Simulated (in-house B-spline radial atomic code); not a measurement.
Inner levels of roentgenium as electrons are removed. A shift is the extra binding of the orbital against the neutral atom ([Rn] 5f14 6d10 7s1). The density at the nucleus is averaged over the nuclear charge. Computed with a B-spline radial code for spherical atoms: Dirac-Hartree-Fock, jj configuration that fills j = l - 1/2 first, finite nuclei.

For ions that NIST doesn't list, the configuration is carried over from the isoelectronic series.

A number in brackets counts the electrons of a j subshell.

```csv
ion,configuration,shift of 2p1/2 (eV),shift of 3p3/2 (eV),shift of 4p1/2 (eV),radius of 2p1/2 (bohr),radius of 3p3/2 (bohr),radius of 4p1/2 (bohr),Σ<r²> (bohr²),change of density at nucleus (bohr⁻³)
Rg67+,[Kr] 4d3/2(4) 4d5/2(4),4021.01,3871.61,3532.64,0.031917,0.12189,0.21501,1.2975,-53869.2
Rg68+,[Kr] 4d3/2(4) 4d5/2(3),?,?,?,?,?,?,?,?
Rg69+,[Kr] 4d3/2(4) 4d5/2(2),4288.43,4104.42,3732.35,0.031913,0.12164,0.21382,1.1469,-43980.5
Rg70+,[Kr] 4d3/2(4) 4d5/2(1),4423.93,4222.09,3833.13,0.03191,0.12151,0.21322,1.0734,-38931.2
Rg71+,[Kr] 4d3/2(4),4560.6,4340.6,3934.52,0.031908,0.12138,0.21263,1.0012,-33812.2
Rg72+,[Kr] 4d3/2(3),?,?,?,?,?,?,?,?
Rg73+,[Kr] 4d3/2(2),4845.33,4587.54,4126.11,0.031897,0.12111,0.21136,0.86793,-22092.8
Rg74+,[Kr] 4d3/2(1),?,?,?,?,?,?,?,?
Rg75+,[Ar] 3d10 4s2 4p6,5134.95,4837.96,4319.97,0.031885,0.12084,0.21009,0.73898,-10058.5
Rg76+,[Ar] 3d10 4s2 4p1/2(2) 4p3/2(3),5278.58,4956.13,4421.16,0.031878,0.12085,0.2095,0.66976,-3079.3
Rg77+,[Ar] 3d10 4s2 4p1/2(2) 4p3/2(2),5423.22,5074.98,4522.85,0.031871,0.12074,0.20891,0.60142,3976.3
Rg78+,[Ar] 3d10 4s2 4p1/2(2) 4p3/2(1),5568.87,5194.47,4625.05,0.031864,0.12064,0.20833,0.53394,11107.9
Rg79+,[Ar] 3d10 4s2 4p1/2(2),5715.54,5314.61,4727.74,0.031857,0.12053,0.20775,0.4673,18316.5
```

Problem. Fill in the row of Rg68+.

Solution. shift of 2p1/2 (eV): 4154.13; shift of 3p3/2 (eV): 3987.59; shift of 4p1/2 (eV): 3632.19; radius of 2p1/2 (bohr): 0.031915; radius of 3p3/2 (bohr): 0.12176; radius of 4p1/2 (bohr): 0.21441; Σ<r²> (bohr²): 1.2215; change of density at nucleus (bohr⁻³): -48959.8.

Problem. Fill in the row of Rg72+.

Solution. shift of 2p1/2 (eV): 4702.36; shift of 3p3/2 (eV): 4463.63; shift of 4p1/2 (eV): 4030.03; radius of 2p1/2 (bohr): 0.031902; radius of 3p3/2 (bohr): 0.12125; radius of 4p1/2 (bohr): 0.21199; Σ<r²> (bohr²): 0.93401; change of density at nucleus (bohr⁻³): -27991.9.

Problem. Fill in the row of Rg74+.

Solution. shift of 2p1/2 (eV): 4989.53; shift of 3p3/2 (eV): 4712.31; shift of 4p1/2 (eV): 4222.75; radius of 2p1/2 (bohr): 0.031891; radius of 3p3/2 (bohr): 0.12098; radius of 4p1/2 (bohr): 0.21072; Σ<r²> (bohr²): 0.80293; change of density at nucleus (bohr⁻³): -16115.1.

Time and hardware: 14 timed runs behind this took 0.35 to 2.2 s of wall time each (median 0.48 s), on one thread (processor not recorded).
